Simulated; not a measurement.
Results of a calculation; reference values are marked as such.
All-electron atom: Ar IV in [He] 2s2 2p5.5 3s2 3p3 3d0.5 (fractional occupations, a model configuration).

Code: a radial shooting solver on a logarithmic mesh with Libxc functionals. Model: scalar-relativistic Kohn-Sham, LDA (Slater exchange, Perdew-Zunger correlation), spin-polarised, spherical densities, finite nucleus; open shells are filled with parallel spins first; Fermi nuclear charge, rms radius 3.4274 fm.

Energy parts (hartree):
| part | energy |
|---|---|
| total | -520.02558 |
| kinetic | 522.52820 |
| electron-nucleus | -1213.07554 |
| Hartree | 198.00844 |
| exchange-correlation | -27.48668 |

Orbitals (lengths in bohr, moments of r in powers of bohr):
| orbital | occ. | eigenvalue (hartree) | <1/r> | <r> |
|---|---|---|---|---|
| 1s up | 1 | -117.0092 | 17.65 | 0.08593 |
| 1s down | 1 | -116.9280 | 17.66 | 0.08589 |
| 2s up | 1 | -13.18541 | 3.588 | 0.4107 |
| 2s down | 1 | -13.07405 | 3.584 | 0.4106 |
| 2p up | 3 | -10.82195 | 3.502 | 0.3704 |
| 2p down | 2.5 | -10.69283 | 3.497 | 0.3707 |
| 3s up | 1 | -2.57057 | 1.114 | 1.256 |
| 3s down | 1 | -2.39366 | 1.101 | 1.272 |
| 3p up | 3 | -1.99047 | 1.016 | 1.341 |
| 3p down | 0 | -1.82136 | 0.9969 | 1.371 |
| 3d up | 0.5 | -1.14253 | 0.8023 | 1.546 |
| 3d down | 0 | -0.99998 | 0.7670 | 1.641 |

The highest occupied level is 3d up at -31.090 eV. The configuration is held as typed, so some empty levels lie below it. The electron density at the nucleus is 4339 e/bohr^3 (large components only). Spin moment in Bohr magnetons: 4. Summed over all electrons, <r^2> = 12.72 bohr^2, which gives a Langevin (diamagnetic) susceptibility term of -10.1 x 10^-6 cm^3/mol. The spin density at the nucleus is -0.452 e/bohr^3 (1s -1.506, 2s 0.516, 3s 0.539). The density falls to 0.001 e/bohr^3 at r = 3.00 bohr.

Cost: the calculation behind this needed 0.11 s of wall time on one thread (processor not recorded).
